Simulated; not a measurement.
Reaction (ligand exchange at the Si–C bond): `Cl[SiH2]C[SiH2]Cl` + `CN[SiH2]Cl` → `CN([SiH2]Cl)[SiH2]Cl` + `C[SiH2]Cl`

Program: an electronic-structure code. Geometries: PBE0-D4/def2-TZVP. ΔE: electronic, gas phase. CBS: MP2 limit from def2 TZ/QZ plus the TZ coupled-cluster correction, frozen cores. Functionals use def2-TZVPP. One conformer a species, not always the lowest.

Is it downhill or uphill in electronic energy at CCSD(T)/CBS, and by how much? (Estimate.)

Computed: Downhill: ΔE = -59.5 kJ/mol.

What do these levels give: r2SCAN-D4, ωB97M-V, PBE, r2SCAN, PBE0, HF/def2-TZVPP, SCS-MP2/def2-TZVPP, CCSD/def2-TZVPP, MP2/def2-QZVPP, HF/CBS(def2), MP2/CBS(def2), CCSD/CBS(def2)? (Estimate.)

The program gave: r2SCAN-D4 -56.9, ωB97M-V -58.2, PBE -48.1, r2SCAN -55.7, PBE0 -49.9, HF/def2-TZVPP -58.6, SCS-MP2/def2-TZVPP -61.9, CCSD/def2-TZVPP -59.2, MP2/def2-QZVPP -62.3, HF/CBS(def2) -59.4, MP2/CBS(def2) -61.9, CCSD/CBS(def2) -58.8 kJ/mol.

Largest T1 diagnostic among the species: 0.010.

The D4 term adds −6.8 kJ/mol with B3LYP and −3.8 kJ/mol with PBE0; it sums over pairs of atoms, weighted by their polarisabilities, and B3LYP, whose exchange is more repulsive, gets the larger term.

B3LYP here is the variant with VWN-RPA as its local correlation; programs differ in this.

Wall times of runs on species here: PBE0-D4/def2-TZVP vibrational analysis (3 runs), 74 s to 2.5 min each. They ran on 2 threads (processor not recorded), plus one NVIDIA H100 GPU for one of the runs. Some shared GPUs; development build.
